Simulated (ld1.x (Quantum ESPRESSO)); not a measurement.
## Building the PAW potential for vanadium (V) (PBE, scalar-relativistic).

Input for ld1.x (Quantum ESPRESSO) 7.5:

```
&input
   title='V', zed=23., rel=1, dft='PBE', iswitch=3,
   config='[Ar] 3d3 4s1 4p0',
   nld=3, rlderiv=2.40, eminld=-6.0, emaxld=5.0, deld=0.02
 /
 &inputp
   pseudotype=3, lpaw=.true., tm=.true., lloc=-1, rcloc=1.45,
   nlcc=.false.,
   which_augfun='PSQ', rmatch_augfun=1.60,
   file_pseudopw='V.UPF', file_wfcaegen='ae.wfc', file_wfcncgen='nc.wfc', file_beta='beta', file_chi='chi', file_wfcusgen='us.wfc'
 /
6
4S  1  0   1.00   0.00  2.00  2.15  0.0
4S  1  0   0.00   3.40  2.00  2.15  0.0
3P  2  1   6.00   0.00  2.05  2.20  0.0
4P  3  1   0.00   0.00  2.05  2.20  0.0
3D  3  2   3.00   0.00  1.45  1.90  0.0
3D  3  2   0.00  -0.45  1.45  1.90  0.0
 &test
   configts(1)='3p6 3d3 4s1 4p0'
 /
```

Command:

```bash
ld1.x < V.in > V.out
```

The program printed (shortened: banner, matrices, multipoles, cross overlaps and the repeated all-electron block are left out):

```
[... start of the log left out ...]
       Zero norm: self consistency problem; state:  3 (l=  0, j=0.0)
       Zero norm: self consistency problem; state:  3 (l=  0, j=0.0)
       Zero norm: self consistency problem; state:  3 (l=  0, j=0.0)
       Zero norm: self consistency problem; state:  3 (l=  0, j=0.0)

       Warning: n=3, l=2 expected 0 nodes, found 1
       Setting wfc to zero for this iteration
       (This warning will only be printed once per wavefunction)

       Zero norm: self consistency problem; state:  3 (l=  0, j=0.0)
       Zero norm: self consistency problem; state:  3 (l=  0, j=0.0)
       Zero norm: self consistency problem; state:  3 (l=  0, j=0.0)
       Zero norm: self consistency problem; state:  3 (l=  0, j=0.0)
       Zero norm: self consistency problem; state:  3 (l=  0, j=0.0)
       Zero norm: self consistency problem; state:  3 (l=  0, j=0.0)
       Zero norm: self consistency problem; state:  3 (l=  0, j=0.0)
       Zero norm: self consistency problem; state:  3 (l=  0, j=0.0)
       Zero norm: self consistency problem; state:  3 (l=  0, j=0.0)
       Zero norm: self consistency problem; state:  3 (l=  0, j=0.0)
       Zero norm: self consistency problem; state:  3 (l=  0, j=0.0)
       Zero norm: self consistency problem; state:  3 (l=  0, j=0.0)
       Zero norm: self consistency problem; state:  3 (l=  0, j=0.0)
       Zero norm: self consistency problem; state:  3 (l=  0, j=0.0)
       Zero norm: self consistency problem; state:  3 (l=  0, j=0.0)
       Zero norm: self consistency problem; state:  3 (l=  0, j=0.0)
       Zero norm: self consistency problem; state:  3 (l=  0, j=0.0)
       Zero norm: self consistency problem; state:  3 (l=  0, j=0.0)
       Zero norm: self consistency problem; state:  3 (l=  0, j=0.0)
       Zero norm: self consistency problem; state:  3 (l=  0, j=0.0)

 %%%%%%%%%%%%%%%%%%%%%%%%%%%%%%%%%%%%%%%%%%%%%%%%%%%%%%%%%%%%%%%%%%%%%%%%%%%%%%
     Error in routine run_pseudo (1):
     Errors in PS-KS equation
 %%%%%%%%%%%%%%%%%%%%%%%%%%%%%%%%%%%%%%%%%%%%%%%%%%%%%%%%%%%%%%%%%%%%%%%%%%%%%%

     stopping ...
```

The run stopped because the pseudo-atom solver did not find the valence states with the expected number of nodes, which is the usual sign of a ghost state.

The run took about 0.67 s on one core of a shared server CPU.
